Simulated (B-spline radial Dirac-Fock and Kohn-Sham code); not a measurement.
These are calculated numbers from a radial atomic solver; the model is Dirac-Fock ΔSCF + Breit + QED. Free neutral atoms.

Q: Order these X-ray lines by photon energy, lowest first.
A. Lr Lγ1
B. Te Kβ3
C. Sn Kβ2'
D. Ta Kβ3
E. Er Kα1
F. Ba Kβ2''

A: A (27907.7 eV), C (29104.8 eV), B (30939.4 eV), F (37233.5 eV), E (49124.8 eV), D (64938.3 eV).

Q: Order these X-ray lines by photon energy, lowest first.
A. I Lℓ
B. Sb Lβ15
C. Rh Lβ3
D. Fr Mα2
E. Sc Kβ1
F. Ce Lα2

A: D (2738.1 eV), C (2919.2 eV), A (3482.5 eV), B (4101.4 eV), E (4460.7 eV), F (4821.1 eV).
